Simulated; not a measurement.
All-electron atom: Cm+ in [Rn] 5f7 7s2. Calculated with a radial shooting solver on a logarithmic mesh with Libxc functionals: Dirac Kohn-Sham, PBE, spin-unpolarised, spherical densities, point nucleus; open shells fill j = l - 1/2 first.

Normalised radial functions P(r) = r R(r) (large component), r in bohr:

```
   r/bohr * 6p1/2, o 6p3/2 (the largest magnitude, 0.941, reaches the edge; | marks zero, & curves that meet)
 0.001159                             &
 0.001583                             o*
  0.00218                             o*
 0.002979                             o*
 0.004102                             o *
 0.005604                             |o*
 0.007717                             |o *
  0.01054                             | o *
  0.01452                             |  o *
  0.01999                             |   o*
  0.02732                             |    &
  0.03762                             |  *o
  0.05139                            *| o
  0.07077                       *  o  |
  0.09669                      *o     |
   0.1332                        o  * |
   0.1819                             |  o   *
   0.2505                             |        o*
   0.3422                            *|   o
   0.4713               *   o         |
   0.6439                 o  *        |
   0.8867                             |  o        *
    1.211                             |                    o     *
    1.668                             |                       *o
    2.279                             |            *   o
    3.138                             |   *  o
    4.288                             |*o
    5.905                             &
    8.067                             &
    11.11                             &
```

6p1/2: eigenvalue -42.596 eV, 4 radial nodes at r = 0.0486, 0.144, 0.334, 0.748 bohr, <r> = 1.50 bohr, 90 % of the charge inside 2.16 bohr. 6p3/2: eigenvalue -30.659 eV, 4 radial nodes at r = 0.0591, 0.165, 0.377, 0.845 bohr, <r> = 1.75 bohr, 90 % of the charge inside 2.53 bohr.

Cost: the calculation behind this took 0.32 s of wall time on one thread (processor not recorded).
